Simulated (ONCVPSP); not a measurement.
Varying the ONCV potential for uranium (U)

Base potential:

* Element: U
* Generator: ONCVPSP 4.0.1
* Type: optimised norm-conserving Vanderbilt (ONCV)
* Functional: LDA (Perdew-Zunger)
* Relativity: scalar-relativistic
* Frozen core: [Xe] 4f14 5d10
* Valence charge: 14
* Reference configuration: 5f3 6s2 6p6 6d1.5 7s1.5
* Partial waves: 6s+7s: rc 2.70 bohr, ncon 4, nbas 7, qcut 4.5 1/bohr, 2 projectors; 6p: rc 2.10 bohr, ncon 4, nbas 7, qcut 4.1 1/bohr, 1 projector; 6d: rc 3.35 bohr, ncon 5, nbas 9, qcut 4.3 1/bohr, 2 projectors, debl 3.8 Ha; 5f: rc 1.70 bohr, ncon 4, nbas 8, qcut 8.6 1/bohr, 3 projectors, debl 0.5 Ha
* Local potential: polynomial inside 1.30 bohr (lpopt 5, dvloc0 0 Ha)
* Core correction: Teter function, fcfact 2.5, rcfact 1.15

Cutoffs, loose and tight: the cutoffs (Ha) at which the residual kinetic energy of the hardest occupied pseudo-wave falls to 1 and 0.1 mHa per electron. They do not see the model core or the augmentation charge, which bear on the density cutoff. Test errors are all-electron minus pseudo excitation energies from the reference, over the configurations 5f3 6s2 6p6 6d1 7s2; 5f3 6s2 6p6 6d1 7s1; 5f3 6s2 6p6 6d1 7s0; 5f3 6s2 6p6 6d1 7s0 7p1. A dash means not determined; rows that change the core or the reference have their own tests. The largest error is taken over the tests solved by every variant that gives reliable tests at all: 5f3 6s2 6p6 6d1 7s0; 5f3 6s2 6p6 6d1 7s1; 5f3 6s2 6p6 6d1 7s2.

A true bound ghost makes a file unfit for plane-wave use even where its test errors are small: the radial tests pick states by their node count and pass the ghost by.

| change | outcome | cutoff, loose | cutoff, tight | bound ghosts | GHOST(+) flags above zero | largest test error (meV) |
| --- | --- | --- | --- | --- | --- | --- |
| base | generated | 33 Ha | 41 Ha | s, p, f | d | -8.8 |
| s: rc 3.06 | generated | 33 Ha | 41 Ha | s, p, f | d | -9.7 |
| d: debl 4.8 | generated | 33 Ha | 41 Ha | s, p, f | d | -8.7 |
| f: qcut 12.1 | generated | 46 Ha | 52 Ha | s, p | d | -8.7 |
| f: ncon 3, nbas 7 | generated | 32 Ha | 36 Ha | s, p | d, f | -9.0 |
| all radii but the core radius scaled by about 1.18 (s 3.18, p 2.46, d 3.94, f 2.00 bohr); local potential polynomial inside 1.52 bohr (lpopt 5, dvloc0 0 Ha) | generated | 29 Ha | 33 Ha | s | d | -12 |
| functional PBEsol | generated | 33 Ha | 42 Ha | s, p, f | d | -9.0 |

Cost: 7 timed runs behind this needed 6.1 to 7 s of wall time each (median 6.2 s), on one thread (processor not recorded).
